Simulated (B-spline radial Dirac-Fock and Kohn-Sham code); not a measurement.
## Magnetic form factor of the 5f shell of Cf¹¹⁺

System: Cf¹¹⁺, configuration [Xe] 4f14 5d10 5f5 6s2 6p2.

Calculated with a B-spline atomic structure program, using Dirac-Fock orbitals of the configuration average with a finite nucleus. ⟨j_K⟩ is the integral of the 5f radial density with the spherical Bessel function j_K(4πsr), s = sin θ/λ.

```
s (Å⁻¹)     ⟨j0⟩     ⟨j2⟩    ⟨j4⟩    ⟨j6⟩
      0   1.0000   0.0000  0.0000  0.0000
   0.05   0.9816   0.0073  0.0000  0.0000
    0.1   0.9281   0.0283  0.0003  0.0000
   0.15   0.8451   0.0599  0.0015  0.0000
    0.2   0.7404   0.0977  0.0044  0.0001
   0.25   0.6232   0.1368  0.0098  0.0004
    0.3   0.5027   0.1727  0.0180  0.0011
   0.35   0.3870   0.2017  0.0290  0.0025
    0.4   0.2822   0.2215  0.0423  0.0048
   0.45   0.1923   0.2311  0.0570  0.0081
    0.5   0.1192   0.2310  0.0720  0.0126
    0.6   0.0223   0.2067  0.0990  0.0249
    0.7  -0.0203   0.1631  0.1165  0.0397
    0.8  -0.0278   0.1147  0.1219  0.0545
    0.9  -0.0172   0.0714  0.1164  0.0665
      1  -0.0007   0.0378  0.1032  0.0741
    1.1   0.0149   0.0149  0.0858  0.0770
    1.2   0.0264   0.0014  0.0673  0.0756
    1.4   0.0356  -0.0059  0.0345  0.0635
    1.6   0.0315  -0.0004  0.0127  0.0460
```

Radial moments of the shell: ⟨r²⟩ = 1.010, ⟨r⁴⟩ = 1.605, ⟨r⁶⟩ = 3.718 in powers of bohr.
